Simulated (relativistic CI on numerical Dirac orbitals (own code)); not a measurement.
# Rg¹⁷⁺: q coefficients and field-shift factors

These numbers are calculated, not measured: Dirac-Coulomb-Breit CI, orbitals from a KLI potential per configuration, derivatives by finite differences, unscaled Slater integrals, QED left out (own radial code, finite nucleus).

Configuration list (outside the closed core [Xe] 4f14 5d10 6p6): 5f8.6s2, 5f10, 5f9.6s. Levels of other configurations are missing.

With x = (α/α₀)² − 1 an excitation energy changes as ω = ω₀ + qx; K = 2q/ω₀ is the relative enhancement. Terms are leading LS components, so labels can repeat. The field-shift factor is F = δν/δ⟨r²⟩ for the transition from the lowest level.

Lowest level 5f8.6s2 5G_6.

| Level | ω₀ (cm⁻¹) | q (cm⁻¹) | F (GHz/fm²) |
| --- | --- | --- | --- |
| 5f8.6s2 5D_4 | 6689.7 | -4574 | -0.82 |
| 5f8.6s2 3P_2 | 22843.5 | 458 | 4.45 |
| 5f8.6s2 7F_5 | 34095.1 | 43910 | 26.3 |
| 5f8.6s2 7F_3 | 40242.5 | 42700 | 26.9 |
| 5f8.6s2 5D_0 | 40250.3 | 18870 | 15.3 |
| 5f8.6s2 7F_6 | 41896.5 | 29840 | 21.4 |
| 5f8.6s2 7F_1 | 49120.8 | 47080 | 30.4 |
| 5f8.6s2 3H_4 | 54052.7 | 32280 | 24.8 |
| 5f8.6s2 5L_10 | 59446.6 | 33540 | 26.6 |
| 5f8.6s2 3I_7 | 60019.3 | 32460 | 26.2 |
| 5f8.6s2 5H_5 | 66235.7 | 36330 | 28.9 |
| 5f8.6s2 3K_8 | 66861.7 | 34100 | 28.2 |
| 5f8.6s2 5G_3 | 70255.7 | 37990 | 30.5 |

At this charge energies of transitions that change n are usually good to better than 1 %, and those within a shell (Δn = 0) to a few per cent. Terms inside the open d or f shell come out 10 to 20 % too wide with unscaled integrals.

Task: Which transition from the lowest level has the largest |K|?

Result: 5f8.6s2 7F_5 at 34095.1 cm⁻¹, K = 2.58.
